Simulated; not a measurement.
trans-NiCl2(CO)2 (NiC2Cl2O2). The state is a singlet with charge 0. Geometry PBE0-D4/def2-SVP, basis def2-TZVP.

| run | HOMO (eV) | LUMO (eV) |
| --- | --- | --- |
| A | -6.35 | -4.66 |
| B | -6.71 | -4.64 |
| C | -6.56 | -4.93 |
| D | -8.12 | -3.33 |
| E | -10.51 | -1.12 |
| F | -7.72 | -3.71 |

HSE06 is defined as in plane-wave codes, on full-range PBE exchange. No other spin state of charge 0 was run.

**Question.** The runs used HSE06, LDA (SPW92), PBE, PBE0, r2SCAN, ωB97X-V. Estimate which is which.

**Answer.** A PBE (0 % exact exchange); B r2SCAN (0 % exact exchange); C LDA (SPW92) (0 % exact exchange); D PBE0 (25 % exact exchange); E ωB97X-V (range-separated); F HSE06 (range-separated). Exact exchange lowers occupied and raises empty levels; among semilocal functionals meta-GGAs tend to open the gap a little, and such runs are hard to tell apart. The gap grows from 1.62 eV (LDA (SPW92)) to 9.39 eV (ωB97X-V). The restricted singlet is unstable towards broken spin symmetry in Hartree–Fock (as tested in another run); at PBE-D4/def2-TZVP, r2SCAN-D4/def2-TZVP, LDA (SPW92)/def2-TZVP, PBE0-D4/def2-TZVP and others this wasn't settled.

Timing: 6 timed runs behind this (inputs of 7 atoms) needed 1.6 to 12 s of wall time each (median 5.8 s), on 4 threads of Arm Neoverse V2. Of these: PBE-D4/def2-TZVP single point, 3.3 s; wB97X-V/def2-TZVP single point, 12 s. The times give a sense of scale, and aren't a controlled comparison. The hosts were shared, so the times are rough. The program was a development build.
